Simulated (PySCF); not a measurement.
Compound: C4H2F4.
SMILES with atom numbers: `[F:1][C@H:2]1[CH:3]=[C:4]1[C:5]([F:6])([F:7])[F:8]` (hydrogens: H9 on C2; H10 on C3)

Method used: PBE0-D3(BJ)/def2-SVP geometry optimisation, gas phase in PySCF.

(1) Give the optimised bond lengths and angles.

Results:

(1) 
| bond | length (Å) | order |
| --- | --- | --- |
| F1–C2 | 1.365 | single |
| C2–C3 | 1.473 | single |
| C3=C4 | 1.306 | double |
| C4–C5 | 1.484 | single |
| C5–F6, C5–F7, C5–F8 | 1.332 | single |
| C2–C4 | 1.466 | single |
| C2–H9 | 1.099 | single |
| C3–H10 | 1.088 | single |

Bonds in one row agree within 0.01 Å and their mean is given. Orders are formal, as drawn. A selection of angles:
| angle | degrees |
| --- | --- |
| F1–C2–C3 | 118.9 |
| F1–C2–C4 | 119.1 |
| F1–C2–H9 | 109.5 |
| C3–C2–C4 | 52.8 |
| C3–C2–H9 | 123.3 |
| C4–C2–H9 | 123.1 |
| C2–C3–C4 | 63.3 |
| C2–C3–H10 | 147.6 |
| C4–C3–H10 | 149.1 |
| C3–C4–C5 | 148.3 |
| C2–C4–C3 | 63.9 |
| C2–C4–C5 | 147.7 |
| C4–C5–F6 | 111.1 |
| F6–C5–F7 | 108.2 |

Dihedral angles: F1–C2–C3–C4 106° (anticlinal); C2–C3–C4–C5 -179° (antiperiplanar); C3–C4–C5–F6 -5° (synperiplanar); F1–C2–C4–C3 -106° (anticlinal).

The 3-membered ring C2–C3–C4 has internal angles of 52.8° to 63.9°. The 4 C–F bonds span 1.331 Å (C5–F6, drawn single) to 1.365 Å (F1–C2, drawn single), a spread of 0.034 Å. The C–C distances run from 1.306 Å (C3=C4, drawn double) to 1.484 Å (C4–C5, drawn single), a spread of 0.178 Å.

Point group: C1 (no symmetry element, even within 0.4 Å). Whether it is a minimum is left open (no frequencies).

Cost: the PBE0-D3(BJ)/def2-SVP geometry optimisation behind this (10 atoms in its input) took 1.8 min of wall time on one thread of Arm Neoverse N1, with a peak memory of 0.51 GiB. The host was shared with other jobs.
